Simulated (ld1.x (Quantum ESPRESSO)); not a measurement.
## Cutoff test, Er, ultrasoft

erbium (Er), ultrasoft, made with ld1.x (Quantum ESPRESSO) 7.5 (PBE, scalar-relativistic). Core [Kr] 4d10, reference 4f12 5s2 5p6 5d0 6s2 6p0. Waves: 5s (bound): rcut 1.60, rcutus 1.80 bohr; 6s (bound): rcut 1.60, rcutus 1.80 bohr; 5p (bound): rcut 2.05, rcutus 2.35 bohr; 6p (bound, empty): rcut 2.05, rcutus 2.35 bohr; 5d (bound, empty): rcut 3.05, rcutus 3.30 bohr; 5d channel at 4.35 Ry: rcut 3.05, rcutus 3.30 bohr; 4f (bound): rcut 1.20, rcutus 1.35 bohr; 4f channel at 0.2 Ry: rcut 1.20, rcutus 1.35 bohr. Local part: all-electron potential smoothed inside 2.70 bohr (lloc = -1). Core correction: Bessel-smoothed model core inside 0.70 bohr. Augmentation charge: PSQ, inside the norm-conserving radii.

The pseudo-atom Hamiltonian at the reference potential is diagonalised in spherical Bessel functions j_l(qr) that vanish at 20 bohr, with q² up to the cutoff. All-electron valence levels (Ry): 5s -3.8116, 6s -0.2816, 5p -1.9391, 6p -0.0833, 5d -0.0672, 4f -0.2304.

**Question.** How do the lowest levels (Ry) of each channel move with the cutoff, and are there ghosts?

**Answer.**

```tsv
cutoff (Ry)	s #1	s #2	p #1	p #2	p #3	d #1	f #1	Σ f·Δε (mRy)
8	-3.7268	-0.2674	-1.8993	-0.0686	0.0546	-0.0667	0.0963	4357.5
21	-3.8114	-0.2812	-1.9388	-0.0825	0.0489	-0.0672	0.0963	3924.1
40	-3.8116	-0.2816	-1.9391	-0.0832	0.0486	-0.0672	0.0959	3916.9
70	-3.8116	-0.2816	-1.9391	-0.0832	0.0486	-0.0672	-0.2271	40.0
110	-3.8116	-0.2816	-1.9391	-0.0832	0.0486	-0.0672	-0.2301	4.0
200	-3.8116	-0.2816	-1.9391	-0.0832	0.0486	-0.0672	-0.2304	0.4
400	-3.8116	-0.2816	-1.9391	-0.0832	0.0486	-0.0672	-0.2304	0.0
```

Result: no extra level below or beside the all-electron valence levels (s, p, d, f tested); 10 mRy is reached at 100 Ry and 1 mRy at 160 Ry.

Test run stopped at test 3 of 7 (negative rho).

Time and hardware: the run behind this took 2.8 s (wall time) on one thread (processor not recorded).
